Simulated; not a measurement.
Results of a calculation; reference values are marked as such.
No3+, configuration [Rn] 5f(up 7, down 6). Code: a radial shooting solver on a logarithmic mesh with Libxc functionals. Model: scalar-relativistic Kohn-Sham, BLYP, spin-polarised, spherical densities, point nucleus.

Local quantities along the radius. ELF = 1/(1 + alpha^2) is the electron localisation function; alpha = (tau - tau_W)/tau_unif compares the Pauli kinetic energy density with that of the uniform gas (summed over spins). tau is taken from the large components.

| r (bohr) | ELF | alpha |
|---|---|---|
| 0.0008836 | 1.000 | 0.01744 |
| 0.001179 | 1.000 | 0.02113 |
| 0.001584 | 0.999 | 0.02677 |
| 0.002113 | 0.999 | 0.03541 |
| 0.002841 | 0.997 | 0.05037 |
| 0.00379 | 0.994 | 0.07692 |
| 0.005095 | 0.983 | 0.1316 |
| 0.006795 | 0.942 | 0.2482 |
| 0.009136 | 0.786 | 0.5221 |
| 0.01219 | 0.485 | 1.031 |
| 0.01638 | 0.334 | 1.413 |
| 0.02185 | 0.474 | 1.053 |
| 0.02938 | 0.708 | 0.6429 |
| 0.03918 | 0.728 | 0.6116 |
| 0.05268 | 0.471 | 1.060 |
| 0.07026 | 0.371 | 1.303 |
| 0.09447 | 0.646 | 0.7403 |
| 0.126 | 0.636 | 0.7572 |
| 0.1694 | 0.325 | 1.441 |
| 0.2259 | 0.593 | 0.8283 |
| 0.3013 | 0.684 | 0.6802 |
| 0.4051 | 0.318 | 1.466 |
| 0.5404 | 0.522 | 0.9565 |
| 0.7265 | 0.606 | 0.8058 |
| 0.969 | 0.461 | 1.082 |
| 1.303 | 0.511 | 0.9781 |
| 1.738 | 0.484 | 1.032 |
| 2.336 | 0.202 | 1.986 |
| 3.116 | 0.019 | 7.218 |
| 4.189 | 0.000 | 60.48 |

On this mesh the ELF has minima near r = 0.016, 0.061, 0.17, 0.41, 0.97 bohr, which separate the shells, and maxima near 0.034 (0.75), 0.11 (0.70), 0.26 (0.70), 0.63 (0.64), 1.5 (0.53).

Run time: the run behind this needed 0.52 s of wall time on one thread (processor not recorded).
